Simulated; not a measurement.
A set of 12 reactions (ligand exchange), with CCSD(T)/CBS values in kJ/mol:

| reaction | ΔE |
| --- | --- |
| `C[CH2][Al]([CH3])[F]` + `[OH][GeH3]` → `[CH3][Al]([F])[O][GeH3]` + `CC` | -172.7 |
| `[SiH3]B[SiH2][SiH3]` + `N[SiH](F)Br` → `F[SiH](Br)N[SiH3]` + `[SiH3]B[SiH3]` | -40.2 |
| `[CH3][Al]([NH2])[OH]` + HBr → `[CH3][Al]([NH2])[Br]` + H₂O | -39.2 |
| `OB(F)[SiH3]` + `ClB[SeH]` → `[SiH3][Se]BCl` + `OBF` | -85.5 |
| `F[SiH]([AlH2])S` + H₂S → `F[SiH](S)S` + `[AlH3]` | -62.5 |
| `CB(F)F` + `C[SeH]` → `C[Se]B(F)F` + CH₄ | -49.5 |
| `O[Si@@H](F)[C@@H]1CO1` + `N[SiH](O)F` → `O[Si@@H](F)N[Si@@H](O)F` + `C1CO1` | -83.2 |
| `C=C=C(Cl)O[SiH3]` + `C=C(O)F` → `C=C(F)O[SiH3]` + `C=C=C(O)Cl` | -0.4 |
| `[NH2][GeH2][SiH2]O` + `BN` → `BN[SiH2]O` + `[NH2][GeH3]` | -46.4 |
| `[CH3][In]([SiH3])[Cl]` + `C[O][Al]([OH])[F]` → `C[O][Al]([F])[O][SiH3]` + `[CH3][InH][Cl]` | -70.5 |
| `[SiH3]OB(Cl)Cl` + `OCC(F)(F)F` → `FC(F)(F)COB(Cl)Cl` + `O[SiH3]` | 10.7 |
| `FC(F)[SiH3]` + `CC=N` → `C/C=N\[SiH3]` + `FCF` | -63.6 |

Program: an electronic-structure code. Geometries: PBE0-D4/def2-TZVP. ΔE: electronic, gas phase. CCSD(T)/CBS adds triple-zeta CCSD(T) − MP2 to the extrapolated MP2 energy (def2 sets, frozen cores). This one scheme is used for every species. Functionals use def2-TZVPP. B3LYP here is the variant with VWN-RPA as its local correlation; programs differ in this. Elements past krypton have def2 core potentials. For Br, Ge, In, Se outer-core shells are correlated without core-valence functions, which leaves a few kJ/mol of doubt a bond. Scalar relativity is left out up to krypton. One conformer a species, not always the lowest. Close contacts that the SMILES don't draw, and that count in the energies: S···Al 2.53 Å in `F[SiH]([AlH2])S`.

(1) Give the mean, mean absolute and largest difference (level minus CCSD(T)/CBS, kJ/mol) for: PBE0-D4, ωB97X-V, ωB97M-V, PBE, PBE0, B3LYP, HF/def2-TZVPP, MP2/def2-TZVPP, SCS-MP2/def2-TZVPP, CCSD(T)/def2-TZVPP, MP2/def2-QZVPP, HF/CBS(def2), MP2/CBS(def2), CCSD/CBS(def2). (Estimate.)

The largest T1 diagnostic in the set is 0.015, for `[SiH3]B[SiH2][SiH3]` (customary mark 0.02).

CCSD(T)/CBS is a level of theory with its own doubt, and the functionals carry their triple-zeta basis error, so these figures describe this set and don't rank the functionals.

## Answers

(1) Computed: 
| level | mean | mean absolute | largest |
| --- | --- | --- | --- |
| PBE0-D4 | 6.1 | 6.7 | 17.0 |
| ωB97X-V | 1.5 | 2.3 | 7.3 |
| ωB97M-V | 1.1 | 2.0 | 4.0 |
| PBE | 11.6 | 12.0 | 23.5 |
| PBE0 | 6.6 | 7.1 | 15.7 |
| B3LYP | 2.4 | 3.5 | 10.1 |
| HF/def2-TZVPP | -12.1 | 15.4 | -31.9 |
| MP2/def2-TZVPP | -4.0 | 4.3 | -8.3 |
| SCS-MP2/def2-TZVPP | -4.8 | 5.6 | -11.7 |
| CCSD(T)/def2-TZVPP | 0.1 | 1.9 | 4.5 |
| MP2/def2-QZVPP | -4.3 | 4.5 | -10.4 |
| HF/CBS(def2) | -12.9 | 16.4 | -35.3 |
| MP2/CBS(def2) | -4.1 | 4.4 | -12.2 |
| CCSD/CBS(def2) | -1.4 | 2.2 | -3.9 |

Wall-clock times of runs on species here (2 to 13 atoms): PBE0-D4/def2-TZVPP single point (48 runs), 0.2 to 12 s each on 2 to 4 threads, plus one NVIDIA H100 GPU for 3 of the runs; wB97M-V/def2-TZVPP single point (48 runs), 0.55 to 21 s each on 2 to 4 threads, plus one NVIDIA H100 GPU for 3 of the runs; MP2/def2-QZVPP single point (35 runs), 3.4 to 33 s each on 2 to 4 threads, plus one NVIDIA H100 GPU for 3 of the runs; PBE0-D4/def2-TZVP vibrational analysis (39 runs), 0.8 s to 4 min each on 2 to 4 threads, plus one NVIDIA H100 GPU for one of the runs. They ran on various AMD EPYC, Arm Neoverse and Intel Xeon processors (where recorded). Some hosts and some GPUs were shared, so the times are rough. The program was a development build.
